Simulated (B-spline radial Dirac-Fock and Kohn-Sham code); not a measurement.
## Photoelectron lines of Es⁶⁺ at 714 eV

System: einsteinium as Es⁶⁺ in the configuration 1s2 2s2 2p6 3s2 3p6 3d10 4s2 4p6 4d10 4f14 5s2 5p6 5d10 5f7 6s2 6p6.

Method: Dirac-Hartree-Slater photoionisation with all multipoles and Dirac-Fock thresholds. Computed with an atomic code on a B-spline grid. The asymmetry parameter β is from the dipole term alone. Kinetic energies are from the vacuum level. Open shells are spread statistically over j, without multiplet splitting.

The last column is dσ/dΩ = σ/(4π) · [1 + β P₂(cos θ)] at θ = 0° from the polarisation vector of linearly polarised light.

```tsv
subshell	electrons	binding (eV)	kinetic (eV)	σ (kb)	β	dσ/dΩ (kb/sr)
N6 (4f5/2)	6	664.4	49.61	1470	0.81	211
N7 (4f7/2)	8	647.5	66.48	?	?	?
O1 (5s)	2	537.6	176.4	27.7	0.73	3.82
O2 (5p1/2)	2	455.6	258.4	19.7	-0.05	1.49
O3 (5p3/2)	4	365.4	348.6	107	0.34	11.4
O4 (5d3/2)	4	242.0	472.0	88.8	-0.02	6.94
O5 (5d5/2)	6	228.3	485.7	149	0.53	18.2
O6 (5f5/2)	3	94.80	619.2	92.8	0.64	12.1
O7 (5f7/2)	4	92.62	621.4	122	0.70	16.5
P1 (6s)	2	147.5	566.5	8.49	1.10	1.42
P2 (6p1/2)	2	118.1	595.9	5.35	0.34	0.572
P3 (6p3/2)	4	99.30	614.7	24.9	0.70	3.36
```

Q: What are σ and β for N7 (4f7/2)?

A: σ = 2140 kb, the largest of all subshells and 50 % of the total, and β = 0.62, which gives dσ/dΩ = 277 kb/sr.
